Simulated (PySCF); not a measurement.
How methods differ on the ionisation energy of Po

Po [Xe] 4f14 5d10 6s2 6p4 (3P) → Po⁺ [Xe] 4f14 5d10 6s2 6p3 (4S), as a difference of total energies. Calculation: PySCF 2.14, in ANO-RCC-VTZP; scalar relativity by spin-free X2C-1e. Correlated levels: valence: [Xe] 4f14 5d10 frozen. The calculations carry no spin-orbit coupling.

```json
{"method": "UHF", "ionisation energy (eV)": "7.296"}
{"method": "MP2 (valence)", "ionisation energy (eV)": "7.953"}
{"method": "SCS-MP2 (valence)", "ionisation energy (eV)": "8.016"}
{"method": "CCSD (valence)", "ionisation energy (eV)": "8.074"}
{"method": "CCSD(T) (valence)", "ionisation energy (eV)": "8.103"}
```

Q: How much does correlation contribute at CCSD(T) (valence)?

A: 8.103 − (7.296) = 0.807 eV, measured against UHF.

Spin-orbit coupling is strong in these open shells (close to jj coupling). The scalar numbers leave it out and a first-order estimate fails, so it can dominate the gap to the real levels.

Errors of the correlated levels include the incompleteness of this basis and the frozen core.

For comparison: 8.418 eV (measured; NIST Atomic Spectra Database, ionization energies).
